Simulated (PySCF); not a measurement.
Consider `Fc1ccccc1F` (C6H4F2). Coordinates in Å; atoms count from 1 in this order:
```
F     1.7653   -2.0137   -0.0952
C     0.8733   -1.0320   -0.0470
C    -0.4821   -1.3106    0.0532
C    -1.3997   -0.2608    0.0989
C    -0.9555    1.0591    0.0483
C     0.4083    1.3360   -0.0524
C     1.3180    0.2898   -0.1027
F     2.6197    0.5272   -0.2104
H    -0.7972   -2.3550    0.0910
H    -2.4664   -0.4804    0.1731
H    -1.6711    1.8825    0.0846
H     0.7877    2.3586   -0.0948
```

Computed at ωB97X-D3(BJ)/def2-TZVP // PBE0-D3(BJ)/def2-SVP with PySCF (density fitting, grid level 2). Thermal corrections: PBE0-D3(BJ)/def2-SVP frequencies, unscaled, ideal gas at 298.15 K and 1 bar, quasi-RRHO entropy.

Rank these of its sites by proton affinity, highest first.
A. C3 (aromatic carbon)
B. C2 (aromatic carbon)
C. C4 (aromatic carbon)

C (751 kJ/mol), A (737 kJ/mol), B (700 kJ/mol).

For C2 (aromatic carbon), what are ΔE (electronic) and ΔG(298 K) of removing the proton again?

ΔE = 723 and ΔG = 672 kJ/mol, beside ΔH = 700 kJ/mol. The protonated species is `F[C@@H]1C=CC=CC1=[F+]`.

Of those listed, which site of protonation is favoured in water (IEF-PCM), and by how much?

C4 (aromatic carbon), by 12 kJ/mol over C3 (aromatic carbon); the gas phase favours the same one.

Timing: the PySCF run behind this (12 atoms in its input) needed 32 min of wall time on one thread of Arm Neoverse V2, with a peak memory of 1.5 GiB. The host was shared with other jobs, which can slow a run.
